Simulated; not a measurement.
A set of 12 reactions (redistribution), with CCSD(T)/CBS values in kJ/mol:

```tsv
reaction	ΔE
`B[CH2][AlH2]` + `[SiH3]O[SiH2]O[SiH3]` → `[AlH2][SiH2]O[SiH3]` + `BCO[SiH3]`	281.8
`F[Si](F)(O[SiH3])O[SiH3]` + `C[NH][AlH][Cl]` → `F[Si](F)(Cl)O[SiH3]` + `C[NH][AlH][O][SiH3]`	46.2
`[NH2][AlH][BH]F` + `CBBC` → `CB[BH][AlH][NH2]` + `CBF`	-99.9
`[BH2][Zn][F]` + `FC[SiH2]CF` → `B[SiH2]CF` + `F[CH2][Zn][F]`	30.2
`[Cl][Hf]([Cl])([Cl])[Br]` + `Cl[SiH2][SeH]` → `[Cl][Hf]([Cl])([Cl])[SeH]` + `Cl[SiH2]Br`	26.2
`C[SiH2][B](C)[AlH2]` + `CSP` → `C[B](C)[AlH2]` + `C[SiH2]SP`	-131.7
`O=C[SiH2]F` + `[BH2][GeH]([CH3])[OH]` → `B[SiH2]C=O` + `[CH3][GeH]([OH])[F]`	50.1
`[SiH3][CH2][GeH2][PH2]` + `CO[SiH2]F` → `[F][GeH2][CH2][SiH3]` + `CO[SiH2]P`	100.1
`C[SiH2][Se]C#N` + `CC[SiH2]C` → `CC[Se][SiH2]C` + `C[SiH2]C#N`	-40.2
`[InH2][I]` + `C=CC[SiH](OC)OC` → `C=C[CH2][InH2]` + `CO[SiH](I)OC`	69.2
`[OH][Zr]([OH])([OH])[F]` + `S[SiH]1BO1` → `[OH][Zr]([OH])([OH])[SH]` + `F[SiH]1BO1`	9.6
`[CH3][Sb]([CH3])[OH]` + `[SiH3][SiH2][CH2][GaH2]` → `[CH3][Sb]([OH])[GaH2]` + `CC[SiH2][SiH3]`	4.4
```

Isolated molecules relaxed with PBE0-D4/def2-TZVP; ΔE leaves out vibrations. CCSD(T)/CBS adds triple-zeta CCSD(T) − MP2 to the extrapolated MP2 energy (def2 sets, frozen cores). This one scheme is used for every species. Functionals use def2-TZVPP. B3LYP here is the variant with VWN-RPA as its local correlation; programs differ in this. Elements past krypton have def2 core potentials. For Br, Ga, Ge, Hf, I, In, Sb, Se, Zr outer-core shells are correlated without core-valence functions, which leaves a few kJ/mol of doubt a bond. Scalar relativity is left out up to krypton. Each species was taken in one conformer, which may not be the lowest. Close contacts that the SMILES don't draw, and that count in the energies: H···B 1.32 Å in `CB[BH][AlH][NH2]`.

(1) Give the mean, mean absolute and largest difference (level minus CCSD(T)/CBS, kJ/mol) for: PBE-D4, r2SCAN-D4, B3LYP-D4, ωB97X-V, ωB97M-V, PBE, r2SCAN, B3LYP, HF/def2-TZVPP, HF/def2-QZVPP, SCS-MP2/def2-QZVPP, HF/CBS(def2), MP2/CBS(def2), CCSD/CBS(def2). (An estimate is asked.)

The largest T1 diagnostic in the set is 0.017, for `[OH][Zr]([OH])([OH])[SH]` (customary mark 0.02).

CCSD(T)/CBS is a level of theory with its own doubt, and the functionals carry their triple-zeta basis error, so these figures describe this set and don't rank the functionals.

## Answers

(1) Computed: 
| level | mean | mean absolute | largest |
| --- | --- | --- | --- |
| PBE-D4 | -5.9 | 12.4 | -29.5 |
| r2SCAN-D4 | -2.5 | 6.0 | -14.9 |
| B3LYP-D4 | 0.3 | 7.4 | 17.6 |
| ωB97X-V | 0.4 | 8.2 | 16.9 |
| ωB97M-V | 0.2 | 4.3 | 8.9 |
| PBE | -5.9 | 12.4 | -32.3 |
| r2SCAN | -2.7 | 6.0 | -15.0 |
| B3LYP | 0.5 | 8.6 | 22.6 |
| HF/def2-TZVPP | 8.5 | 15.9 | 81.5 |
| HF/def2-QZVPP | 8.7 | 15.5 | 81.3 |
| SCS-MP2/def2-QZVPP | 1.1 | 2.6 | 8.5 |
| HF/CBS(def2) | 8.7 | 15.4 | 81.3 |
| MP2/CBS(def2) | -0.8 | 6.4 | 17.6 |
| CCSD/CBS(def2) | 1.8 | 2.6 | 13.7 |

Wall times of runs on species here (4 to 20 atoms): PBE-D4/def2-TZVPP single point (48 runs), 1.3 to 7.5 s each on 2 to 4 threads, plus one NVIDIA H100 GPU for 4 of the runs; B3LYP-D4/def2-TZVPP single point (48 runs), 2.1 to 11 s each on 2 to 4 threads, plus one NVIDIA H100 GPU for 4 of the runs; wB97X-V/def2-TZVPP single point (48 runs), 2.9 to 18 s each on 2 to 4 threads, plus one NVIDIA H100 GPU for 4 of the runs; CCSD(T)/def2-QZVPP single point, 14 s on one NVIDIA H100 GPU, with 2 threads; PBE0-D4/def2-TZVP relaxation (48 runs), 10 s to 2.3 min each on 2 to 4 threads, plus one NVIDIA H100 GPU for 4 of the runs; PBE0-D4/def2-TZVP vibrational analysis (34 runs), 18 s to 4.2 min each on 2 to 4 threads. They ran on various AMD EPYC, Arm Neoverse and Intel Xeon processors (where recorded). Some hosts and some GPUs were shared, so the times are rough. The program was a development build.
